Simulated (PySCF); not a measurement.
# What settings do to a single point of [OsOCl4]2+

The sound run of [OsOCl4]2+ (singlet) uses PySCF 2.14.0, RKS PBE0, Os def2-SVP with ECP60, O def2-SVP, Cl def2-SVP; non-relativistic Hamiltonian with scalar-relativistic core potentials where named; density fitting; no spin-orbit coupling, grid (50, 194), threshold 1e-8 Eh and 55 cycles, at the relaxed geometry:

```xyz
6

Os   -0.0090   -0.0154    0.2937
O     0.4218    0.7308    1.6840
Cl    0.6381    1.1036   -1.6793
Cl    1.9060   -0.9161   -0.3528
Cl   -1.7455    1.1936   -0.3538
Cl   -1.0847   -1.8772    0.6524
```

There Os1 has a Mulliken charge of 0.88 e and the dipole about the centre of mass is 1.50 D. Each run below changes one thing and starts from free metal ions and neutral atoms unless it says otherwise; with 55 cycles, smearing, a level shift and second-order steps follow where DIIS fails, and their cycles count. Energy shifts count from the sound run.

```json
{"change": "O2 put 1.1 Å from Os1, limit 64 cycles", "outcome": "converged", "cycles": "14", "energy shift (eV)": "29.73", "largest force component (eV/Å)": "155.52", "charge on Os1 (e)": "0.94", "dipole about the centre of mass (D)": "1.63"}
```

Task: One further run converged with energy shift (eV) 0.68, largest force component (eV/Å) 4.10, charge on Os1 (e) 0.90, dipole about the centre of mass (D) 1.65. Which change was it?
A. all coordinates × 1.05
B. start from the bare core Hamiltonian, limit 75 cycles
C. threshold 1e-05

Result: A.

Task: And the other changes listed?

Result: 
| change | outcome | cycles | energy shift (eV) | largest force component (eV/Å) | charge on Os1 (e) | dipole about the centre of mass (D) |
| --- | --- | --- | --- | --- | --- | --- |
| start from the bare core Hamiltonian, limit 75 cycles | converged | 20 | 0.0000 | 0.01 | 0.88 | 1.50 |
| threshold 1e-05 | converged | 12 | 0.0006 | 0.06 | 0.88 | 1.50 |

Unsound on purpose, so not properties of the compound: O2 put 1.1 Å from Os1, limit 64 cycles.

Forces carry noise of the integration grid, about 0.01 to 0.03 eV/Å.

The gap of the closed shell is small, and it wasn't tested for a lower spin-broken solution at this geometry.

Cost: 6 timed runs behind this (inputs of 6 atoms) took 6.1 s to 2.2 min of wall time each (median 7.2 s), on 2 threads of Arm Neoverse V1. The hosts were shared with other jobs, which can slow a run.
